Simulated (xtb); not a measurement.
xtb input (GFN1-xTB):

```bash
xtb mol.xyz --gfn 1 --sp --chrg 0 --uhf 1
```
mol.xyz:
```
17

C      2.25944736    -0.35172746    -1.00168097
C      1.43005009     0.42973446    -0.05034071
C      0.40995222    -0.20412682     0.83860163
C     -1.01421397     0.06221602     0.38772159
C     -1.85158559     0.79127634     1.12023553
C     -1.40827661    -0.52912869    -0.93492785
H      3.11715333     0.22024998    -1.35951390
H      1.69055957    -0.66172072    -1.89272040
H      2.62951320    -1.27536921    -0.54448485
H      1.43286079     1.51179672    -0.11163594
H      0.57701064    -1.28704176     0.86851057
H      0.51934845     0.16560856     1.86377964
H     -2.86488473     0.99085689     0.79341798
H     -1.55133678     1.21207274     2.07206495
H     -2.44963312    -0.31642077    -1.17476948
H     -1.26909739    -1.61454910    -0.93142182
H     -0.78373488    -0.13494642    -1.74088210
```

Output:

```
-----------------------------------------------------------
     |                   =====================                   |
     |                           x T B                           |
     |                   =====================                   |
     |                         S. Grimme                         |
     |          Mulliken Center for Theoretical Chemistry        |
     |                    University of Bonn                     |
      -----------------------------------------------------------

   xtb is free software: you can redistribute it and/or modify it under
   the terms of the GNU Lesser General Public License as published by
   the Free Software Foundation, either version 3 of the License, or
   (at your option) any later version.

   xtb is distributed in the hope that it will be useful,
   but WITHOUT ANY WARRANTY; without even the implied warranty of
   MERCHANTABILITY or FITNESS FOR A PARTICULAR PURPOSE.  See the
   GNU Lesser General Public License for more details.

   Cite this work as:
   * C. Bannwarth, E. Caldeweyher, S. Ehlert, A. Hansen, P. Pracht,
     J. Seibert, S. Spicher, S. Grimme, WIREs Comput. Mol. Sci., 2020, 11,
     e01493. DOI: 10.1002/wcms.1493

   for GFN2-xTB:
   * C. Bannwarth, S. Ehlert and S. Grimme., J. Chem. Theory Comput., 2019,
     15, 1652-1671. DOI: 10.1021/acs.jctc.8b01176
   for GFN1-xTB:
   * S. Grimme, C. Bannwarth, P. Shushkov, J. Chem. Theory Comput., 2017,
     13, 1989-2009. DOI: 10.1021/acs.jctc.7b00118
   for GFN0-xTB:
   * P. Pracht, E. Caldeweyher, S. Ehlert, S. Grimme, ChemRxiv, 2019, preprint.
     DOI: 10.26434/chemrxiv.8326202.v1
   for GFN-FF:
   * S. Spicher and S. Grimme, Angew. Chem. Int. Ed., 2020, 59, 15665-15673.
     DOI: 10.1002/anie.202004239

   for ALPB and GBSA implicit solvation:
   * S. Ehlert, M. Stahn, S. Spicher, S. Grimme, J. Chem. Theory Comput.,
     2021, 17, 4250-4261. DOI: 10.1021/acs.jctc.1c00471

   for ddCOSMO and CPCM-X implicit solvation:
   * M. Stahn, S. Ehlert, S. Grimme, J. Phys. Chem. A,
     2023, XX, XXXX-XXXX. DOI: 10.1021/acs.jpca.3c04382

   for DFT-D4:
   * E. Caldeweyher, C. Bannwarth and S. Grimme, J. Chem. Phys., 2017,
     147, 034112. DOI: 10.1063/1.4993215
   * E. Caldeweyher, S. Ehlert, A. Hansen, H. Neugebauer, S. Spicher,
     C. Bannwarth and S. Grimme, J. Chem. Phys., 2019, 150, 154122.
     DOI: 10.1063/1.5090222
   * E. Caldeweyher, J.-M. Mewes, S. Ehlert and S. Grimme, Phys. Chem. Chem. Phys.
     2020, 22, 8499-8512. DOI: 10.1039/D0CP00502A

   for sTDA-xTB:
   * S. Grimme and C. Bannwarth, J. Chem. Phys., 2016, 145, 054103.
     DOI: 10.1063/1.4959605

   in the mass-spec context:
   * V. Asgeirsson, C. Bauer and S. Grimme, Chem. Sci., 2017, 8, 4879.
[...]
         :: repulsion energy           0.288969428814 Eh    ::
         :: dispersion energy         -0.006328130870 Eh    ::
         :: halogen bond corr.         0.000000000000 Eh    ::
         :: add. restraining           0.000000000000 Eh    ::
         :: total charge               0.000000000000 e     ::
         :::::::::::::::::::::::::::::::::::::::::::::::::::::

           -------------------------------------------------
          |                Property Printout                |
           -------------------------------------------------

    * Orbital Energies and Occupations

         #    Occupation            Energy/Eh            Energy/eV
      -------------------------------------------------------------
         1        2.0000           -0.6557226             -17.8431
       ...           ...                  ...                  ...
         6        2.0000           -0.5750025             -15.6466
         7        2.0000           -0.5548675             -15.0987
         8        2.0000           -0.5440504             -14.8044
         9        2.0000           -0.5368415             -14.6082
        10        2.0000           -0.5242143             -14.2646
        11        2.0000           -0.5200480             -14.1512
        12        2.0000           -0.5140546             -13.9881
        13        2.0000           -0.4959776             -13.4962
        14        2.0000           -0.4819069             -13.1134
        15        2.0000           -0.4770550             -12.9813
        16        2.0000           -0.4731983             -12.8764
        17        2.0000           -0.4246588             -11.5556
        18        1.0000           -0.3317109              -9.0263 (HOMO)
        19                         -0.2318771              -6.3097 (LUMO)
        20                         -0.1386402              -3.7726
        21                         -0.1230360              -3.3480
        22                         -0.1119247              -3.0456
        23                         -0.1045493              -2.8449
        24                         -0.0886524              -2.4124
        25                         -0.0756588              -2.0588
        26                         -0.0615699              -1.6754
        27                         -0.0580552              -1.5798
        28                         -0.0505403              -1.3753
        29                         -0.0415654              -1.1311
       ...                                ...                  ...
        46                          0.5927479              16.1295
      -------------------------------------------------------------
                  HL-Gap            0.0998337 Eh            2.7166 eV
             Fermi-level           -0.3299894 Eh           -8.9795 eV

  Mulliken/CM5 charges         n(s)   n(p)   n(d)
     1C    -0.06933 -0.21491   1.004  3.066  0.000
     2C    -0.07864 -0.14573   1.081  2.998  0.000
     3C    -0.03873 -0.13946   1.027  3.012  0.000
     4C     0.02553 -0.00040   1.096  2.879  0.000
     5C    -0.11336 -0.21376   1.044  3.070  0.000
     6C    -0.08885 -0.23353   1.007  3.082  0.000
     7H     0.03224  0.08351   0.968  0.000  0.000
     8H     0.03809  0.08861   0.962  0.000  0.000
     9H     0.03171  0.08315   0.968  0.000  0.000
    10H     0.02612  0.08125   0.974  0.000  0.000
    11H     0.02963  0.08582   0.970  0.000  0.000
    12H     0.03664  0.09257   0.963  0.000  0.000
    13H     0.03144  0.08483   0.969  0.000  0.000
    14H     0.03067  0.08417   0.969  0.000  0.000
    15H     0.03475  0.08725   0.965  0.000  0.000
    16H     0.03494  0.08679   0.965  0.000  0.000
    17H     0.03716  0.08985   0.963  0.000  0.000

Wiberg/Mayer (AO) data.
largest (>0.10) Wiberg bond orders for each atom

 ---------------------------------------------------------------------------
     #   Z sym  total        # sym  WBO       # sym  WBO       # sym  WBO
 ---------------------------------------------------------------------------
     1   6 C    3.997 --     2 C    1.079     7 H    0.980     9 H    0.971
                             8 H    0.946
     2   6 C    3.295 --     1 C    1.079     3 C    1.052    10 H    0.981
     3   6 C    3.998 --     2 C    1.052     4 C    0.969    11 H    0.967
                            12 H    0.955
     4   6 C    3.983 --     5 C    1.930     6 C    1.023     3 C    0.969
     5   6 C    3.991 --     4 C    1.930    14 H    0.977    13 H    0.976
     6   6 C    3.997 --     4 C    1.023    15 H    0.984    16 H    0.975
                            17 H    0.972
     7   1 H    1.008 --     1 C    0.980
     8   1 H    1.009 --     1 C    0.946
     9   1 H    1.008 --     1 C    0.971
    10   1 H    1.003 --     2 C    0.981
    11   1 H    1.007 --     3 C    0.967
    12   1 H    1.011 --     3 C    0.955
    13   1 H    1.004 --     5 C    0.976
    14   1 H    1.005 --     5 C    0.977
    15   1 H    1.004 --     6 C    0.984
    16   1 H    1.005 --     6 C    0.975
    17   1 H    1.008 --     6 C    0.972
 ---------------------------------------------------------------------------

Topologies differ in total number of bonds
Writing topology from bond orders to xtbtopo.mol

 dipole moment from electron density (au)
     X       Y       Z
   0.0891  -0.2413  -0.2361  total (Debye):    0.887

           -------------------------------------------------
          | TOTAL ENERGY              -18.524175053161 Eh   |
          | GRADIENT NORM               0.014323721694 Eh/α |
          | HOMO-LUMO GAP               2.716613634698 eV   |
           -------------------------------------------------

------------------------------------------------------------------------
------------------------------------------------------------------------
 total:
Note: The following floating-point exceptions are signalling: IEEE_DENORMAL
normal termination of xtb
 SCF:
```
